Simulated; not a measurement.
**Ligand exchange: CH2ClF + InH2I → CH2ClI + InH2F**

Species: CH2ClF (chlorofluoromethane) `FCCl`, singlet; InH2I `[InH2][I]`, singlet; CH2ClI `ClCI`, singlet; InH2F `[F][InH2]`, singlet. The partners trade F for I: C–F and In–I bonds give way to C–I and In–F.

Shapes, held fixed at every level: PBE0-D4/def2-TZVP. Programs: an electronic-structure code. The zero-point and thermal change to 298 K, harmonic and unscaled (PBE0-D4/def2-TZVP), is -4.4 kJ/mol.

```csv
level,kind,ΔH(298 K) (kJ/mol),less CCSD(T)/def2-TZVPP,core time (sum over the molecules)
PBE-D4/def2-TZVPP,GGA,+48.9,-3.4,12 s
B3LYP-D4/def2-TZVPP,global hybrid,+51.6,-0.7,17 s
wB97M-V/def2-TZVPP,range-separated hybrid,+56.7,+4.4,43 s
MP2/def2-TZVPP,perturbation theory,+47.9,-4.4,–
CCSD(T)/def2-SVP,coupled cluster or CI,+76.3,+24.0,9.3 s
CCSD/def2-SVP,coupled cluster or CI,+78.9,+26.6,–
CCSD(T)/def2-TZVPP,coupled cluster or CI,+52.3,0.0,74 s
```

The highest level, CCSD(T)/def2-TZVPP, gives ΔH(298 K) = +52.3 kJ/mol; the levels span +47.9 to +78.9. The column of differences is taken from that level and isn't an error. No measured value is set beside it here. For atoms past krypton def2 sets carry core potentials with scalar relativity. Outer-core shells of I, In are correlated, in sets that cover them unevenly. Core time is wall time times threads, on shared x86 and Arm servers, and rough.

Cost: 24 timed runs behind this (inputs of 4 to 5 atoms) took 0.35 to 19 s of wall time each (median 2.4 s), on 2 to 4 threads of Arm Neoverse V1 or Arm Neoverse V2 (where recorded). Some hosts were shared with other jobs. The program was a development build.
